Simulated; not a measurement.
The same group exchange along the group O, S, Se.

Isolated molecules relaxed with PBE0-D4/def2-TZVP; ΔE leaves out vibrations. CCSD(T)/CBS adds triple-zeta CCSD(T) − MP2 to the extrapolated MP2 energy (def2 sets, frozen cores). DFT in def2-TZVPP. B3LYP here is the variant with VWN-RPA as its local correlation; programs differ in this. For Se outer-core shells are correlated without core-valence functions, which leaves a few kJ/mol of doubt a bond. Scalar relativity is left out up to krypton. Each species was taken in one conformer, which may not be the lowest.

```
                                     reaction  CCSD(T)/CBS(def2) (eV)
        `CB(C)O` + `C=CF` → `C=C(O)F` + `CBC`                    1.96
        `CB(C)S` + `C=CF` → `C=C(F)S` + `CBC`                    1.49
`CB(C)[SeH]` + `C=CF` → `C=C(F)[SeH]` + `CBC`                       ?
```

(1) Fill in the missing values. (Estimate.)

Largest T1 diagnostic: 0.012, for `C=C(F)S`.

Results:

(1) Computed: `CB(C)[SeH]` + `C=CF` → `C=C(F)[SeH]` + `CBC`: +1.42 eV.

Wall times of runs on species here (6 to 11 atoms): PBE0-D4/def2-TZVPP single point (8 runs), 1.1 to 3.9 s each; PBE0-D4/def2-TZVP vibrational analysis (8 runs), 30 s to 3.3 min each. They ran on 2 to 4 threads of Arm Neoverse V2 (where recorded). Some hosts were shared, so the times are rough. The program was a development build.
